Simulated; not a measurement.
Problem. Charge is removed step by step from the 6p down level of the radon ion Rn+, starting from [Hg] 6p(up 3, down 2). Calculated with a radial shooting solver on a logarithmic mesh with Libxc functionals: scalar-relativistic Kohn-Sham, SCAN, spin-polarised, spherical densities, finite nucleus; meta-GGA in the generalised Kohn-Sham scheme; Fermi nuclear charge, rms radius 5.6915 fm. At the starting occupation the eigenvalue is -15.775 eV. Estimate the energy to remove one whole electron from this level, the eigenvalue at the end, and how far E(n) bends from a straight line.

Solution. Delta-SCF 19.841 eV; final eigenvalue -24.142 eV; the deviation from the straight line is -1.040 eV at 0.5 electron removed, the largest on the grid computed. Slater's transition state (half an electron removed) gives 19.770 eV. Integrating minus the eigenvalue over the occupation (Janak's theorem) gives 19.851 eV. In this scalar-relativistic scheme the density is built from large components alone, so the theorem holds only approximately. The mean slope of the eigenvalue, de/dn, is 8.37 eV per electron. Ionisation energy of Rn+ in the NIST Atomic Spectra Database: 19.0 eV (theoretical).

Beside tabulated values, note that scalar-relativistic runs lack spin-orbit coupling.

Timing: 9 timed runs behind this took 0.46 to 0.6 s of wall time each (median 0.55 s), on one thread (processor not recorded).
